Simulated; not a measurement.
No85+, configuration [Ne] 3s2 3p5. Calculated with a radial shooting solver on a logarithmic mesh with Libxc functionals: non-relativistic Kohn-Sham, LDA (Slater exchange, Perdew-Wang correlation), spin-unpolarised, spherical densities, point nucleus; relativity is left out, which matters for an element this heavy.

Radial electron density D(r) = 4 pi r^2 rho(r):

```
   r/bohr * D(r) (the largest magnitude, 166, reaches the edge; | marks zero)
0.0006843 |*
0.0007593 | *
0.0008493 | *
0.0009424 | *
 0.001054 |  *
  0.00117 |  *
 0.001308 |   *
 0.001452 |    *
 0.001624 |     *
 0.001802 |      *
 0.002015 |        *
 0.002254 |         *
 0.002501 |           *
 0.002797 |             *
 0.003104 |               *
 0.003472 |                  *
 0.003852 |                     *
 0.004309 |                        *
 0.004781 |                           *
 0.005348 |                              *
 0.005934 |                                 *
 0.006637 |                                    *
 0.007364 |                                      *
 0.008237 |                                        *
 0.009213 |                                          *
  0.01022 |                                           *
  0.01143 |                                           *
  0.01269 |                                          *
  0.01419 |                                         *
  0.01575 |                                        *
  0.01761 |                                       *
  0.01954 |                                       *
  0.02186 |                                       *
  0.02426 |                                         *
  0.02713 |                                            *
  0.03035 |                                               *
  0.03367 |                                                   *
  0.03766 |                                                     *
  0.04179 |                                                      *
  0.04674 |                                                    *
  0.05186 |                                                *
  0.05801 |                                         *
  0.06437 |                                  *
    0.072 |                          *
  0.07989 |                      *
  0.08936 |                    *
  0.09915 |                    *
   0.1109 |                     *
    0.124 |                      *
   0.1376 |                     *
    0.154 |                  *
   0.1708 |             *
   0.1911 |        *
    0.212 |    *
   0.2371 | *
   0.2631 |*
   0.2943 *
   0.3266 *
   0.3653 *
   0.4053 *
   0.4533 *
```

D(r) has 3 maxima, at r = 0.0110, 0.0411, 0.123 bohr, and minima at 0.0195, 0.0923 bohr, inside which lie 1.98, 10.48 electrons.

Run time: the calculation behind this took 0.04 s on one thread (processor not recorded).
